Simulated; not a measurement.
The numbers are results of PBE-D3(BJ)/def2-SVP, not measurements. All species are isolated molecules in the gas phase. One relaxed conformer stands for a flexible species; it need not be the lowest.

Reference species: cubic cage (HSiO1.5)7(n-butylSiO1.5) (neutral, multiplicity 1).

| Quantity | Result |
|---|---|
| HOMO | -7.09 eV |
| HOMO–LUMO gap | 6.80 eV |

Changed species: cubic cage (HSiO1.5)7(benzylSiO1.5) (Y = benzyl; the reference has Y = n-butyl).

Question: What does the change do to the HOMO and HOMO–LUMO gap?

Answer: the HOMO increases by 1.20 eV, to -5.89 eV; the HOMO–LUMO gap decreases by 2.04 eV, to 4.76 eV.
